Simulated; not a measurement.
Someone proposes this structure and relaxes it. HfF3Cl, start shape: square planar, trans Cl/F, F/F.

```xyz
5

Hf    -0.0869     0.0000     0.0000
Cl     2.5879     0.0000     0.0000
F     -0.0869     2.2403     0.0000
F     -2.3272     0.0000     0.0000
F     -0.0869    -2.2403     0.0000
```
Charge 0, spin multiplicity 1.

The numbers are results of PBE0/def2-TZVP with def2 ECPs, restricted, not measurements.

After 8 energy evaluations the energy has fallen by 3.47 eV and the intended bonds are there, in a shape that is square planar, trans Cl/F, F/F. The end point (C2v): saddle of order 1 or more (167i, 18i cm⁻¹; values under 40i may be noise). The lowest imaginary mode moves mainly F3, F5, F4. The symmetry of the start probably held the run here.
Displaced along the imaginary mode, the structure relaxes by a further 2.20 eV and now the bonds are those of the previous point, in a shape that is tetrahedral (now against before: Cl–Hf 2.34 against 2.38 Å; sorted bond angles differing by up to 70°). The end point (C3v): minimum.

Final geometry:
```xyz
5

Hf    -0.0683     0.0000     0.0606
Cl     2.0142     0.0000    -1.0059
F     -0.2440     1.5376     1.1478
F     -1.4578     0.0000    -1.2225
F     -0.2440    -1.5376     1.1478
```

Spin–orbit coupling is left out, which matters for heavy atoms. Bonds are judged by distance (1.2 times the sum of covalent radii, 1.32 for bridging hydrogen, 1.5 where pieces are held stiffly; atoms across a flat four-ring of two O, N, S or halogen bridges, and doubly bridged s-block atoms, are not joined).
